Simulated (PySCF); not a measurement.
Compound: C4H9BN2.
Bonds: C1–C2 (double), C2–C3, C3–N4 (triple), C2–C5, C5–B6, B6–N7. Hydrogens: H8, H9 on C1; H10, H11 on C5; H12, H13 on B6; H14, H15, H16 on N7.

Computed, not measured: TDDFT wB97X-D/def2-SVPD, vertical, gas phase, core orbitals frozen in the response in PySCF 2.14.0, density-fitted response routines. The structure is a single PBE0-D3(BJ)/def2-SVP conformer in the gas phase; no vibrational or solvent corrections. Torsions of this conformer, `[CH2:1]=[C:2]([C:3]#[N:4])[CH2:5][BH2-:6][NH3+:7]`: C1–C2–C5–B6 -118°, C2–C5–B6–N7 -73°.

A / s⁻¹ = 0.6670 f (ν̃ / cm⁻¹)² and τ = 1/A in vacuum; |μ| follows from f = (2/3) ΔE |μ|² (atomic units, 1 au = 2.5417 D); ∫σ dE = 109.76 f Mb·eV.

These lifetimes count emission to the ground state at the vertical energy alone; relaxation of the geometry and all other decay channels are left out.

Energies and rates of the computed singlets with f of 0.002 or more:

| state | λ (nm) | A (s⁻¹) |
| --- | --- | --- |
| S1 | 210.7 | 4.34×10⁸ |
| S2 | 193.6 | 1.15×10⁷ |
| S4 | 180.9 | 1.10×10⁸ |
| S5 | 174.2 | 7.42×10⁷ |
| S6 | 171.5 | 2.03×10⁷ |
| S7 | 170.2 | 2.12×10⁷ |
| S8 | 160.1 | 9.34×10⁶ |
| S9 | 158.9 | 1.65×10⁷ |
| S10 | 155.5 | 1.45×10⁸ |

Task: Which f and |μ| stand behind these rates?

Result: f = A / (0.6670 ν̃²), and |μ| follows from f:

```csv
state,f,|μ| (D),τ,"main configurations (H = HOMO, L = LUMO)"
S1,0.289,3.60,2.3 ns,H→L (95%)
S2,0.0065,0.52,87 ns,"H-1→L (76%), H-4→L (10%)"
S4,0.054,1.44,9.1 ns,"H-2→L (64%), H-4→L (14%)"
S5,0.034,1.12,13 ns,"H→L+1 (26%), H-3→L (26%), H-4→L (14%)"
S6,0.0089,0.57,49 ns,"H→L+1 (30%), H-3→L (21%), H-1→L+1 (10%)"
S7,0.0092,0.58,47 ns,"H-1→L+1 (74%), H→L+1 (12%)"
S8,0.0036,0.35,110 ns,"H→L+3 (68%), H-2→L+1 (11%)"
S9,0.0063,0.46,61 ns,"H-3→L (33%), H-4→L (25%), H-6→L (23%)"
S10,0.053,1.32,6.9 ns,"H-5→L (51%), H-1→L+2 (9%)"
```

Task: What is the integrated cross-section of all computed states together?

Result: Σf = 0.464 over S1 to S10, so 109.76 × Σf ≈ 50.9 Mb·eV.

Task: How much energy does a mole of photons resonant with S1 carry?

Result: 5.884 eV × 96.485 = 568 kJ/mol (136 kcal/mol).

Task: Which computed singlets stay under f = 0.002?

Result: S3 (6.57 eV, f 0.0003).

All these states lie below the vertical ionisation energy of 9.33 eV (ΔSCF).

Hardware: an AMD EPYC 9R45 with one thread (shared host). Cost: 79 s wall (grids of density and orbitals included), 0.93 GiB resident at most.
